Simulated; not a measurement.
Reactions of C2H6F2Ge, SMILES `FC[CH2][GeH2][F]`.

Calculated with an electronic-structure code (gas phase, PBE0-D4/def2-TZVP geometries, no zero-point term in ΔE). CCSD(T)/CBS is the MP2 limit (def2-TZVPP, def2-QZVPP) plus CCSD(T) − MP2 in def2-TZVPP, frozen cores. This one scheme is used for every species, atoms too. Functionals use def2-TZVPP. No spin–orbit coupling; open shells (•) take unrestricted orbitals. Spin–orbit coupling would lower the free atoms: a little for C, F; clearly for Ge. Bonds to Ge are less sure, by a few kJ/mol each and by 10 to 20 or more in all where they break to atoms, as the def2 sets lack core-valence functions. Scalar relativity is left out up to krypton. One conformer a species, not always the lowest.

```csv
reaction,ωB97M-V (kJ/mol),B2PLYP (kJ/mol),PBE-D4 (kJ/mol)
`FC[CH2][GeH2][F]` + `N=C[SiH3]` → `[F][GeH2]/[N]=C/[SiH3]` + `CCF`,-25,-30,-27
`FC[CH2][GeH2][F]` → `[CH3][GeH2][F]` + `[CH]F`,362,362,380
`FC[CH2][GeH2][F]` → 2 C• + 2 F• + Ge• + 6 H•,3930,3891,3995
`FC[CH2][GeH2][F]` + `BC` → `[F][GeH3]` + `CBCCF`,-18,-15,-20
`FC[CH2][GeH2][F]` → `[CH3][Ge]([CH3])([F])[F]`,-212,-216,-204
`FC[CH2][GeH2][F]` + H₂S → `[F][GeH2][SH]` + `CCF`,-63,-67,-67
`FC[CH2][GeH2][F]` + HCl → `[F][GeH2][CH2]Cl` + `CF`,50,47,47
`FC[CH2][GeH2][F]` + `CC1=CC1` → `[F][GeH2][C]1=CC1` + `CCCF`,0,-1,5
`FC[CH2][GeH2][F]` + NH₃ → `[NH2][GeH2][F]` + `CCF`,-33,-38,-30
`FC[CH2][GeH2][F]` + H–F → `[F][GeH2][F]` + `CCF`,-83,-90,-77
```

Q: Give the CCSD(T)/CBS values in the same order. (Best estimate.)

A: Computed: -24, 366, 3945, -12, -217, -60, 51, -1, -31, -72 kJ/mol.

Largest T1 diagnostic: 0.018, for `[CH]F`.

Wall-clock times of runs on species here (2 to 13 atoms): PBE-D4/def2-TZVPP single point (22 runs), 0.2 to 3.7 s each; wB97M-V/def2-TZVPP single point (22 runs), 0.55 to 18 s each; PBE0-D4/def2-TZVP relaxation (22 runs), 0.6 s to 2.1 min each; PBE0-D4/def2-TZVP vibrational analysis (18 runs), 1.2 s to 3.6 min each. They ran on 2 to 4 threads of various AMD EPYC, Arm Neoverse and Intel Xeon processors (where recorded). Some hosts were shared, and the program was a development build.
